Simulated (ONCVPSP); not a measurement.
## Logarithmic derivatives: B (Z = 5), ONCV

- Element: B
- Generator: ONCVPSP 4.0.1
- Type: optimised norm-conserving Vanderbilt (ONCV)
- Functional: PBE
- Relativity: scalar-relativistic
- Frozen core: [He]
- Valence charge: 3
- Reference configuration: 2s1.75 2p1.25
- Partial waves: 2s: rc 1.50 bohr, ncon 3, nbas 6, qcut 4 1/bohr, 2 projectors, debl 1.6 Ha; 2p: rc 4.00 bohr, ncon 4, nbas 7, qcut 3.1 1/bohr, 2 projectors, debl 2.5 Ha; d scattering state at 0.2 Ha: rc 3.25 bohr, ncon 3, nbas 7, qcut 2.9 1/bohr, 2 projectors, debl 1.5 Ha
- Local potential: polynomial inside 1.10 bohr (lpopt 5, dvloc0 0 Ha)
- Core correction: Teter function, fcfact 1.5, rcfact 1.2

The phase is arctan(r·R′/R) of the radial function R(r), unwrapped; energies in Ha, scanned from -2 to 5 Ha. A pole is an energy at which the radial function vanishes at the test radius. The pseudo phase is shifted by a multiple of π to meet the all-electron one at the reference energy, and phase errors are pseudo minus all-electron; the curves can meet again beyond the range given. Levels narrower than the energy grid can be missing from the lists of poles.

```csv
channel,radius (bohr),reference energy (Ha),"poles, all-electron","poles, pseudo",unbroken range about the reference energy with phases within 0.05 rad,phase error 1 Ha above the reference energy (rad)
s,1.52,-0.35,1.99,1.99,below 4.5,+0.000
p,4.07,-0.14,"-0.08, 0.84, 2.39, 4.57","-0.07, 1.93, 2.39, 4.76",-0.2 to -0.1,+0.810
d,3.30,0.20,"0.94, 2.90","0.94, 3.16",below 3.2,+0.005
```

Phases in the d channel:

```csv
E (Ha),all-electron,pseudo
-1.98,1.398,1.399
-1.80,1.389,1.389
-1.62,1.378,1.379
-1.44,1.366,1.366
-1.26,1.350,1.351
-1.08,1.331,1.332
-0.90,1.307,1.308
-0.72,1.274,1.275
-0.54,1.228,1.230
-0.36,1.158,1.159
-0.18,1.034,1.035
0.00,0.767,0.768
0.18,0.063,0.063
0.36,-0.867,-0.866
0.54,-1.267,-1.265
0.72,-1.444,-1.441
0.90,-1.552,-1.548
1.08,-1.642,-1.638
1.26,-1.748,-1.743
1.44,-1.938,-1.933
1.62,-2.578,-2.575
1.80,-3.980,-3.978
1.98,-4.388,-4.381
2.16,-4.525,-4.515
2.34,-4.596,-4.583
2.52,-4.643,-4.626
2.70,-4.679,-4.657
2.88,-4.710,-4.682
3.06,-4.739,-4.702
3.24,-4.771,-4.720
3.42,-4.809,-4.737
3.60,-4.863,-4.753
3.78,-4.958,-4.769
3.96,-5.194,-4.785
4.14,-6.245,-4.803
4.32,-7.346,-4.824
4.50,-7.592,-4.847
4.68,-7.687,-4.876
4.86,-7.738,-4.913
```

The ONCVPSP run behind this took 2.5 s on one thread (processor not recorded).
